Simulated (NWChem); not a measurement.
```tsv
	SMILES	formula	geometry optimised at
A	[Br][Mo](=[NH])(=[NH])[Cl]	MoN2H2BrCl	PBE0/def2-SVP
B	[Cl][Al]([Cl])[OH]	AlHOCl2	PBE-D3(BJ)/def2-SVP
C	[F][Sn][I]	SnIF, singlet	PBE0/def2-SVP
D	[SH][Al]([Cl])[Cl]	AlHSCl2	PBE0/def2-SVP
```

### Question
Rank by dipole moment, lowest first, as NWChem gives it at M06-L/def2-SVP; def2 core potentials past Kr. Flexible species stand in one conformer each, which need not be the lowest.

### Answer
D (1.27 D), B (1.94 D), C (3.19 D), A (3.51 D)
